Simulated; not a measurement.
## Nudged elastic band run: AlH9O3Si2

Input file:

```yaml
crystal:
  periodic: [false, false, false]
  atoms:
    - { symbol: Al, position_ang: [-0.28481, -0.449747, 0.270204] }
    - { symbol: O, position_ang: [-1.050285, -0.816691, 1.719599] }
    - { symbol: Si, position_ang: [-1.430289, -1.055501, 3.279581] }
    - { symbol: H, position_ang: [-2.730709, -1.746976, 3.382137] }
    - { symbol: H, position_ang: [-0.409981, -1.883248, 3.952218] }
    - { symbol: H, position_ang: [-1.533405, 0.233445, 3.993431] }
    - { symbol: O, position_ang: [1.354165, -0.030411, 0.266121] }
    - { symbol: H, position_ang: [1.841024, 0.095504, -0.533845] }
    - { symbol: O, position_ang: [-1.075618, -0.611271, -1.214936] }
    - { symbol: H, position_ang: [-1.983254, -0.852096, -1.312785] }
    - { symbol: Si, position_ang: [0.273166, 3.186253, 0.758345] }
    - { symbol: H, position_ang: [1.136184, 2.969269, 1.928203] }
    - { symbol: H, position_ang: [1.066502, 3.220018, -0.481381] }
    - { symbol: H, position_ang: [-0.470775, 4.450935, 0.90527] }
    - { symbol: H, position_ang: [-0.720014, 2.088417, 0.666437] }
basis:
  gaussian: { orbitals: "6-31G*" }
hamiltonian:
  xc: hf
neb:
  order_check: false
  images: 5
  f_tol: 0.05
  max_iterations: 60
  final_atoms:
    - { symbol: Al, position_ang: [0.07113195, 0.56942595, 0.35403932] }
    - { symbol: O, position_ang: [-0.10587444, -0.05305299, 2.21674944] }
    - { symbol: Si, position_ang: [-1.52219447, -0.85600361, 2.7675774] }
    - { symbol: H, position_ang: [-1.69277541, -2.14615521, 2.10618332] }
    - { symbol: H, position_ang: [-1.21397598, -1.08376886, 4.192584] }
    - { symbol: H, position_ang: [-2.66240568, 0.0461314, 2.64839623] }
    - { symbol: O, position_ang: [1.50332398, -0.22149583, -0.17167552] }
    - { symbol: H, position_ang: [1.48646975, -1.0807599, -0.5648284] }
    - { symbol: O, position_ang: [-1.45420006, -0.20449446, 0.03893204] }
    - { symbol: H, position_ang: [-2.11236837, 0.1132562, -0.55815439] }
    - { symbol: Si, position_ang: [0.22562853, 3.03339427, 0.43126447] }
    - { symbol: H, position_ang: [1.36442943, 3.50559003, 1.26259292] }
    - { symbol: H, position_ang: [0.39735812, 3.66007811, -0.90449705] }
    - { symbol: H, position_ang: [-0.98685478, 3.66334792, 1.02181898] }
    - { symbol: H, position_ang: [0.68420844, -0.14759303, 2.73761624] }
  initial_path:
    images:
      - { positions_ang: [[-0.28481, -0.449747, 0.270204], [-1.050285, -0.816691, 1.719599], [-1.430289, -1.055501, 3.279581], [-2.730709, -1.746976, 3.382137], [-0.409981, -1.883248, 3.952218], [-1.533405, 0.233445, 3.993431], [1.354165, -0.030411, 0.266121], [1.841024, 0.095504, -0.533845], [-1.075618, -0.611271, -1.214936], [-1.983254, -0.852096, -1.312785], [0.273166, 3.186253, 0.758345], [1.136184, 2.969269, 1.928203], [1.066502, 3.220018, -0.481381], [-0.470775, 4.450935, 0.90527], [-0.720014, 2.088417, 0.666437]] }
      - { positions_ang: [[-0.18055994, -0.28906191, 0.17819874], [-0.69989117, -0.54770135, 1.8542666], [-1.39234262, -0.85850066, 3.20697413], [-2.55780543, -1.59906105, 3.01156527], [-0.55692656, -1.65999188, 4.0432498], [-1.6999492, 0.39811955, 3.83095569], [1.42951858, 0.00777884, -0.11435911], [1.86181827, -0.22219506, -0.70414528], [-1.21766048, -0.40232003, -1.11522871], [-1.9871276, -0.85012914, -1.11869974], [0.208424, 2.95787547, 0.7955276], [0.96982433, 2.82226664, 2.02506418], [1.01334606, 3.2517175, -0.32594557], [-0.74007415, 3.97980028, 0.90179579], [-0.46869309, 1.80930278, 1.10937961]] }
      - { positions_ang: [[-0.07630987, -0.12837682, 0.08619349], [-0.34949734, -0.27871169, 1.98893419], [-1.35439624, -0.66150032, 3.13436726], [-2.38490186, -1.45114609, 2.64099354], [-0.70387213, -1.43673575, 4.1342816], [-1.8664934, 0.5627941, 3.66848037], [1.50487216, 0.04596869, -0.49483922], [1.88261253, -0.53989412, -0.87444555], [-1.35970297, -0.19336905, -1.01552142], [-1.99100119, -0.84816228, -0.92461448], [0.143682, 2.72949795, 0.8327102], [0.80346467, 2.67526429, 2.12192535], [0.96019012, 3.28341699, -0.17051013], [-1.00937329, 3.50866556, 0.89832159], [-0.21737218, 1.53018855, 1.55232221]] }
      - { positions_ang: [[0.02794019, 0.03230827, -0.00581177], [0.0008965, -0.00972204, 2.12360179], [-1.31644986, -0.46449997, 3.06176038], [-2.21199829, -1.30323114, 2.27042182], [-0.85081769, -1.21347963, 4.2253134], [-2.0330376, 0.72746866, 3.50600506], [1.58022574, 0.08415853, -0.87531932], [1.9034068, -0.85759318, -1.04474583], [-1.50174545, 0.01558192, -0.91581413], [-1.99487479, -0.84619542, -0.73052922], [0.07894, 2.50112042, 0.86989279], [0.637105, 2.52826193, 2.21878653], [0.90703418, 3.31511649, -0.0150747], [-1.27867244, 3.03753084, 0.89484738], [0.03394873, 1.25107433, 1.99526482]] }
      - { positions_ang: [[0.04233744, 0.21134749, 0.11413859], [-0.03469382, -0.02416569, 2.15465101], [-1.3850314, -0.59500118, 2.96369939], [-2.038924, -1.58420583, 2.21567565], [-0.97187046, -1.17024271, 4.2144036], [-2.24282696, 0.50035624, 3.22013545], [1.55459182, -0.01772625, -0.64077139], [1.76442778, -0.93198209, -0.88477335], [-1.48589699, -0.05777687, -0.59756541], [-2.03403932, -0.52637822, -0.67307095], [0.12783618, 2.67854504, 0.72368335], [0.87954647, 2.85403797, 1.90005533], [0.73714216, 3.4301037, -0.31154881], [-1.18139989, 3.24613653, 0.93717125], [0.25070197, 0.78485188, 2.24271529]] }
      - { positions_ang: [[0.0567347, 0.39038672, 0.23408895], [-0.07028413, -0.03860934, 2.18570023], [-1.45361294, -0.7255024, 2.8656384], [-1.86584971, -1.86518052, 2.16092948], [-1.09292322, -1.12700579, 4.2034938], [-2.45261632, 0.27324382, 2.93426584], [1.5289579, -0.11961104, -0.40622345], [1.62544877, -1.00637099, -0.72480088], [-1.47004853, -0.13113566, -0.27931668], [-2.07320385, -0.20656101, -0.61561267], [0.17673236, 2.85596965, 0.57747391], [1.12198795, 3.179814, 1.58132412], [0.56725014, 3.5450909, -0.60802293], [-1.08412733, 3.45474222, 0.97949511], [0.4674552, 0.31862942, 2.49016576]] }
      - { positions_ang: [[0.07113195, 0.56942595, 0.35403932], [-0.10587444, -0.05305299, 2.21674944], [-1.52219447, -0.85600361, 2.7675774], [-1.69277541, -2.14615521, 2.10618332], [-1.21397598, -1.08376886, 4.192584], [-2.66240568, 0.0461314, 2.64839623], [1.50332398, -0.22149583, -0.17167552], [1.48646975, -1.0807599, -0.5648284], [-1.45420006, -0.20449446, 0.03893204], [-2.11236837, 0.1132562, -0.55815439], [0.22562853, 3.03339427, 0.43126447], [1.36442943, 3.50559003, 1.26259292], [0.39735812, 3.66007811, -0.90449705], [-0.98685478, 3.66334792, 1.02181898], [0.68420844, -0.14759303, 2.73761624]] }
```

Run as:

```bash
$ dft run input.yaml --threads 2 --pin off --max-ram 3072MiB --backend cpu --events-out ev --progress --plain --runs-dir out
```

Output, in part (warnings, iteration lines):

```
NEB end point (image 0): max|allowed force component| = 1.189e-2 eV/Å (the criterion of neb.relax_end_points is 1.000e-2)
NEB end point (image 6): max|allowed force component| = 9.917e-3 eV/Å (the criterion of neb.relax_end_points is 1.000e-2)
NEB iter   1: max|band force component| = 3.382e1 eV/Å  barrier→ = 8.1529 eV  barrier← = 7.1997 eV  Δτ_max = 0.2000 Å  (235 SCF iters)
NEB iter   2: max|band force component| = 3.262e0 eV/Å  barrier→ = 3.4976 eV  barrier← = 2.5444 eV  Δτ_max = 0.2000 Å  (163 SCF iters)
NEB iter   3: max|band force component| = 3.554e0 eV/Å  barrier→ = 2.7960 eV  barrier← = 1.8428 eV  Δτ_max = 0.1016 Å  (155 SCF iters)
NEB iter   4: max|band force component| = 2.371e0 eV/Å  barrier→ = 2.3226 eV  barrier← = 1.3695 eV  Δτ_max = 0.0996 Å  (154 SCF iters)
NEB iter   5: max|band force component| = 1.157e0 eV/Å  barrier→ = 1.9796 eV  barrier← = 1.0264 eV  Δτ_max = 0.1997 Å  (153 SCF iters)
NEB iter   6: max|band force component| = 1.655e0 eV/Å  barrier→ = 1.7534 eV  barrier← = 0.8003 eV  Δτ_max = 0.1021 Å  (150 SCF iters)
NEB iter   7: max|band force component| = 8.890e-1 eV/Å  barrier→ = 1.6624 eV  barrier← = 0.7092 eV  Δτ_max = 0.1002 Å  (152 SCF iters)
NEB iter   8: max|band force component| = 4.419e-1 eV/Å  barrier→ = 1.5461 eV  barrier← = 0.5929 eV  CI = image 3  Δτ_max = 0.2000 Å  (153 SCF iters)
NEB iter   9: max|band force component| = 8.297e-1 eV/Å  barrier→ = 1.6415 eV  barrier← = 0.6884 eV  CI = image 3  Δτ_max = 0.1003 Å  (152 SCF iters)
NEB iter  10: max|band force component| = 1.093e0 eV/Å  barrier→ = 1.6381 eV  barrier← = 0.6849 eV  CI = image 3  Δτ_max = 0.1974 Å  (151 SCF iters)
NEB iter  11: max|band force component| = 1.384e0 eV/Å  barrier→ = 1.5604 eV  barrier← = 0.6073 eV  CI = image 3  Δτ_max = 0.1966 Å  (151 SCF iters)
NEB iter  12: max|band force component| = 1.284e0 eV/Å  barrier→ = 1.5117 eV  barrier← = 0.5585 eV  CI = image 3  Δτ_max = 0.1975 Å  (150 SCF iters)
NEB iter  13: max|band force component| = 1.465e0 eV/Å  barrier→ = 1.3933 eV  barrier← = 0.4401 eV  CI = image 3  Δτ_max = 0.2000 Å  (152 SCF iters)
NEB iter  14: max|band force component| = 1.109e0 eV/Å  barrier→ = 1.3594 eV  barrier← = 0.4062 eV  CI = image 3  Δτ_max = 0.2000 Å  (151 SCF iters)
NEB iter  15: max|band force component| = 8.698e-1 eV/Å  barrier→ = 1.3345 eV  barrier← = 0.3813 eV  CI = image 3  Δτ_max = 0.2000 Å  (150 SCF iters)
NEB iter  16: max|band force component| = 1.026e0 eV/Å  barrier→ = 1.3286 eV  barrier← = 0.3755 eV  CI = image 3  Δτ_max = 0.1987 Å  (151 SCF iters)
NEB iter  17: max|band force component| = 1.106e0 eV/Å  barrier→ = 1.3450 eV  barrier← = 0.3918 eV  CI = image 3  Δτ_max = 0.1990 Å  (153 SCF iters)
NEB iter  18: max|band force component| = 1.291e0 eV/Å  barrier→ = 1.3879 eV  barrier← = 0.4347 eV  CI = image 3  Δτ_max = 0.1988 Å  (153 SCF iters)
NEB iter  19: max|band force component| = 1.540e0 eV/Å  barrier→ = 1.4473 eV  barrier← = 0.4941 eV  CI = image 3  Δτ_max = 0.1990 Å  (154 SCF iters)
NEB iter  20: max|band force component| = 2.038e0 eV/Å  barrier→ = 1.4959 eV  barrier← = 0.5428 eV  CI = image 3  Δτ_max = 0.2000 Å  (154 SCF iters)
NEB iter  21: max|band force component| = 2.185e0 eV/Å  barrier→ = 1.5117 eV  barrier← = 0.5585 eV  CI = image 3  Δτ_max = 0.2000 Å  (150 SCF iters)
NEB iter  22: max|band force component| = 1.931e0 eV/Å  barrier→ = 1.5032 eV  barrier← = 0.5500 eV  CI = image 3  Δτ_max = 0.2000 Å  (153 SCF iters)
NEB iter  23: max|band force component| = 1.419e0 eV/Å  barrier→ = 1.4748 eV  barrier← = 0.5216 eV  CI = image 3  Δτ_max = 0.2000 Å  (152 SCF iters)
NEB iter  24: max|band force component| = 1.545e0 eV/Å  barrier→ = 1.4680 eV  barrier← = 0.5148 eV  CI = image 3  Δτ_max = 0.1998 Å  (152 SCF iters)
NEB iter  25: max|band force component| = 7.291e-1 eV/Å  barrier→ = 1.4084 eV  barrier← = 0.4553 eV  CI = image 3  Δτ_max = 0.2000 Å  (153 SCF iters)
NEB iter  26: max|band force component| = 7.553e-1 eV/Å  barrier→ = 1.3267 eV  barrier← = 0.3735 eV  CI = image 3  Δτ_max = 0.1959 Å  (155 SCF iters)
NEB iter  27: max|band force component| = 7.167e-1 eV/Å  barrier→ = 1.2634 eV  barrier← = 0.3102 eV  CI = image 3  Δτ_max = 0.2000 Å  (153 SCF iters)
NEB iter  28: max|band force component| = 7.843e-1 eV/Å  barrier→ = 1.2892 eV  barrier← = 0.3361 eV  CI = image 3  Δτ_max = 0.1991 Å  (152 SCF iters)
NEB iter  29: max|band force component| = 7.185e-1 eV/Å  barrier→ = 1.2983 eV  barrier← = 0.3452 eV  CI = image 3  Δτ_max = 0.1998 Å  (152 SCF iters)
NEB iter  30: max|band force component| = 1.093e0 eV/Å  barrier→ = 1.3720 eV  barrier← = 0.4188 eV  CI = image 3  Δτ_max = 0.1959 Å  (155 SCF iters)
NEB iter  31: max|band force component| = 1.039e0 eV/Å  barrier→ = 1.3614 eV  barrier← = 0.4082 eV  CI = image 3  Δτ_max = 0.1980 Å  (156 SCF iters)
NEB iter  32: max|band force component| = 9.113e-1 eV/Å  barrier→ = 1.2675 eV  barrier← = 0.3143 eV  CI = image 3  Δτ_max = 0.1942 Å  (153 SCF iters)
NEB iter  33: max|band force component| = 9.224e-1 eV/Å  barrier→ = 1.2466 eV  barrier← = 0.2934 eV  CI = image 3  Δτ_max = 0.1982 Å  (154 SCF iters)
NEB iter  34: max|band force component| = 9.658e-1 eV/Å  barrier→ = 1.2605 eV  barrier← = 0.3073 eV  CI = image 3  Δτ_max = 0.1967 Å  (151 SCF iters)
NEB iter  35: max|band force component| = 1.074e0 eV/Å  barrier→ = 1.2940 eV  barrier← = 0.3408 eV  CI = image 3  Δτ_max = 0.1959 Å  (148 SCF iters)
NEB iter  36: max|band force component| = 1.224e0 eV/Å  barrier→ = 1.3402 eV  barrier← = 0.3870 eV  CI = image 3  Δτ_max = 0.1956 Å  (154 SCF iters)
NEB iter  37: max|band force component| = 1.383e0 eV/Å  barrier→ = 1.4156 eV  barrier← = 0.4624 eV  CI = image 3  Δτ_max = 0.1958 Å  (151 SCF iters)
NEB iter  38: max|band force component| = 1.614e0 eV/Å  barrier→ = 1.5659 eV  barrier← = 0.6127 eV  CI = image 3  Δτ_max = 0.1948 Å  (153 SCF iters)
NEB iter  39: max|band force component| = 2.146e0 eV/Å  barrier→ = 1.7677 eV  barrier← = 0.8146 eV  CI = image 3  Δτ_max = 0.1922 Å  (154 SCF iters)
NEB iter  40: max|band force component| = 2.841e0 eV/Å  barrier→ = 2.0168 eV  barrier← = 1.0636 eV  CI = image 3  Δτ_max = 0.1939 Å  (154 SCF iters)
NEB iter  41: max|band force component| = 3.397e0 eV/Å  barrier→ = 2.1990 eV  barrier← = 1.2458 eV  CI = image 3  Δτ_max = 0.2000 Å  (155 SCF iters)
NEB iter  42: max|band force component| = 3.199e0 eV/Å  barrier→ = 2.0861 eV  barrier← = 1.1330 eV  CI = image 3  Δτ_max = 0.1879 Å  (156 SCF iters)
NEB iter  43: max|band force component| = 3.186e0 eV/Å  barrier→ = 2.1636 eV  barrier← = 1.2104 eV  CI = image 3  Δτ_max = 0.2000 Å  (157 SCF iters)
NEB iter  44: max|band force component| = 2.877e0 eV/Å  barrier→ = 1.9584 eV  barrier← = 1.0052 eV  CI = image 3  Δτ_max = 0.1870 Å  (156 SCF iters)
NEB iter  45: max|band force component| = 3.061e0 eV/Å  barrier→ = 2.0811 eV  barrier← = 1.1279 eV  CI = image 3  Δτ_max = 0.2000 Å  (154 SCF iters)
NEB iter  46: max|band force component| = 2.672e0 eV/Å  barrier→ = 1.9572 eV  barrier← = 1.0041 eV  CI = image 3  Δτ_max = 0.1991 Å  (154 SCF iters)
NEB iter  47: max|band force component| = 2.996e0 eV/Å  barrier→ = 1.9895 eV  barrier← = 1.0363 eV  CI = image 3  Δτ_max = 0.2000 Å  (146 SCF iters)
NEB iter  48: max|band force component| = 2.903e0 eV/Å  barrier→ = 1.9976 eV  barrier← = 1.0444 eV  CI = image 3  Δτ_max = 0.1967 Å  (155 SCF iters)
NEB iter  49: max|band force component| = 2.897e0 eV/Å  barrier→ = 1.9173 eV  barrier← = 0.9641 eV  CI = image 3  Δτ_max = 0.1970 Å  (154 SCF iters)
NEB iter  50: max|band force component| = 3.219e0 eV/Å  barrier→ = 2.1085 eV  barrier← = 1.1553 eV  CI = image 3  Δτ_max = 0.1999 Å  (153 SCF iters)
NEB iter  51: max|band force component| = 2.676e0 eV/Å  barrier→ = 1.8365 eV  barrier← = 0.8833 eV  CI = image 3  Δτ_max = 0.2000 Å  (152 SCF iters)
NEB iter  52: max|band force component| = 3.277e0 eV/Å  barrier→ = 2.0857 eV  barrier← = 1.1325 eV  CI = image 3  Δτ_max = 0.2000 Å  (155 SCF iters)
NEB iter  53: max|band force component| = 2.832e0 eV/Å  barrier→ = 2.1989 eV  barrier← = 1.2458 eV  CI = image 3  Δτ_max = 0.2000 Å  (158 SCF iters)
NEB iter  54: max|band force component| = 2.732e0 eV/Å  barrier→ = 1.9520 eV  barrier← = 0.9989 eV  CI = image 3  Δτ_max = 0.2000 Å  (152 SCF iters)
NEB iter  55: max|band force component| = 3.585e0 eV/Å  barrier→ = 2.3208 eV  barrier← = 1.3676 eV  CI = image 3  Δτ_max = 0.1962 Å  (153 SCF iters)
NEB iter  56: max|band force component| = 3.109e0 eV/Å  barrier→ = 2.0223 eV  barrier← = 1.0691 eV  CI = image 3  Δτ_max = 0.2000 Å  (151 SCF iters)
NEB iter  57: max|band force component| = 3.233e0 eV/Å  barrier→ = 2.1269 eV  barrier← = 1.1737 eV  CI = image 3  Δτ_max = 0.2000 Å  (156 SCF iters)
NEB iter  58: max|band force component| = 2.185e0 eV/Å  barrier→ = 1.6747 eV  barrier← = 0.7215 eV  CI = image 3  Δτ_max = 0.2000 Å  (156 SCF iters)
NEB iter  59: max|band force component| = 9.646e-1 eV/Å  barrier→ = 1.3723 eV  barrier← = 0.4191 eV  CI = image 3  Δτ_max = 0.2000 Å  (155 SCF iters)
NEB iter  60: max|band force component| = 7.567e-1 eV/Å  barrier→ = 1.1625 eV  barrier← = 0.2093 eV  CI = image 3  Δτ_max = 0.2000 Å  (155 SCF iters)
Error: NEB band did not converge after 60 iterations: max|band force component| = 7.57e-1 eV/Å (threshold 5.0e-2); raise `neb.max_iterations` in a new run, which can start from the last band evaluated (`neb.initial_path`, with `crystal.atoms` and `neb.final_atoms` set to its first and last images), …
```

The run ended unconverged. The band didn't meet its force threshold, so its energies are provisional: the largest band force was still 0.76 eV/Å, and over the last iterations the top moved between 1.16 and 1.67 eV. Neighbouring images lie up to 5.7 Å apart, so the band is torn or far too coarse. The orbitals stay closed-shell, which can raise the energy where a bond breaks towards radicals; this wasn't checked here.

Final band (atoms are numbered from 1 in the order of the input):

```csv
image,path coordinate (Å),energy (eV),Si11–H15 (Å),Al1–Si11 (Å),O2–H15 (Å)
0,0.00,0.00,1.48,3.71,3.11
1,4.08,0.01,1.48,4.03,3.45
2,8.16,0.05,1.48,3.74,2.81
3,12.23,1.16,3.87,2.49,0.95
4,17.96,0.99,3.93,2.47,0.95
5,23.69,0.98,4.15,2.48,0.96
6,29.42,0.95,3.96,2.47,0.95
```

Run time: 12 min on 2 threads of Arm Neoverse V1, with other jobs on the host, peak memory 0.29 GiB.
